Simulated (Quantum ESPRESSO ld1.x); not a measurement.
Fm4+, configuration [Rn] 5f9 6d1 (not the ground configuration).

Method: scalar-relativistic Kohn-Sham, LDA (Slater exchange, Perdew-Zunger correlation), spin-polarised, spherical densities, point nucleus; open shells are filled with parallel spins first; computed with ld1.x of Quantum ESPRESSO 7.5.

Energy parts (hartree):
total: -34713.049
kinetic: 42649.610
electron-nucleus: -89399.510
Hartree: 12569.201
exchange-correlation: -532.349

Orbitals (lengths in bohr, moments of r in powers of bohr; <r^-3> diverges for s and p1/2; r(90%) holds 90 % of the orbital's charge):
orbital  occ.  eigenvalue (hartree)  <r^-3>  r(90%)
1s down     1              -5253.13       -  0.0224
1s up       1              -5253.13       -  0.0224
2s up       1              -1016.70       -  0.0788
2s down     1              -1016.69       -  0.0788
2p up       3              -815.651   68380  0.0789
2p down     3              -815.648   68380  0.0789
3s up       1              -264.839       -   0.191
3s down     1              -264.810       -   0.191
3p up       3              -210.171   17150   0.204
3p down     3              -210.140   17150   0.204
3d up       5              -169.169    1749   0.193
3d down     5              -169.143    1750   0.193
4s up       1              -72.0910       -   0.399
4s down     1              -72.0690       -   0.399
4p up       3              -54.3211    4714   0.440
4p down     3              -54.3006    4713   0.440
4d up       5              -38.7150   445.4   0.465
4d down     5              -38.6924   445.4   0.464
4f up       7              -22.9266   102.8   0.467
4f down     7              -22.8957   102.8   0.467
5s up       1              -18.1827       -   0.796
5s down     1              -18.0943       -   0.795
5p up       3              -12.4639    1229   0.911
5p down     3              -12.3568    1236   0.909
5d up       5              -7.09076   98.39    1.07
5d down     5              -6.97186   98.86    1.07
6s up       1              -4.08497       -    1.70
6s down     1              -3.98155       -    1.71
6p up       3              -2.64429   219.7    2.11
6p down     3              -2.56172   214.1    2.13
5f up       7              -2.14090   13.33    1.54
5f down     2              -2.02388   13.22    1.56
6d up       1              -1.39933   11.23    2.95
6d down     0              -1.34357   10.70    3.00
7s up       0              -1.32892       -    3.68
7s down     0              -1.28878       -    3.73
7p up       0              -0.97347   47.37    4.52
7p down     0              -0.94461   45.08    4.61

The highest occupied level is 6d up at -38.078 eV. The density falls to 0.001 e/bohr^3 at r = 3.35 bohr. Spin moment in Bohr magnetons: 6.

Timing: the run behind this took 1.2 s (wall time) on one thread of Intel Xeon at 2.6 GHz. The host was shared with other jobs.
